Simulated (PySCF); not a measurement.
CH3Se, charge -1, singlet, at a GFN2-xTB geometry (a state made from the parent by changing its charge) (in this run its highest filled SCF level lies above zero, so its values depend strongly on the basis, on diffuse functions most of all). Base run: B3LYP/6-31G* run with PySCF.

The PySCF input:
```python
from pyscf import gto, scf, dft

mol = gto.M(
    atom='''
C    -1.51229623    0.01795864   -0.02121827
Se    0.43130455   -0.00512178    0.00605142
H    -1.85964116   -0.61033963   -0.83832476
H    -1.84943331    1.04165976   -0.16765882
H    -1.88150295   -0.36493157    0.92754498
''',
    basis='6-31g*',
    charge=-1,
    verbose=4,
)

mf = dft.RKS(mol)
mf.xc = 'b3lyp'
mf.kernel()
```

The base run was repeated with changes; each row names its change, and settings that it needs were set with it.

```csv
change,ΔE vs base (µEh),SCF cycles,outcome
base,0.0,9,converged
level_shift = 0.5 (with mf.max_cycle = 100),0.0,17,converged
solver = newton; init_guess = 1e,0.0,-,converged
conv_tol = 1e-4,37.1,5,converged
diis_space = 4,0.0,9,converged
diis = off; damp = 0.6 (with mf.diis_start_cycle = 200; with mf.max_cycle = 150),0.0,18,converged
diis_space = 2,0.0,16,converged
init_guess = 1e,0.0,12,converged
conv_tol_grad = 1e-3,0.0,9,converged
level_shift = 1.0 (with mf.max_cycle = 100),0.0,30,converged
diis = off (with mf.max_cycle = 100),-,100,not converged
conv_tol_grad = 1e-7,0.0,10,converged
diis_space = 12,0.0,9,converged
```
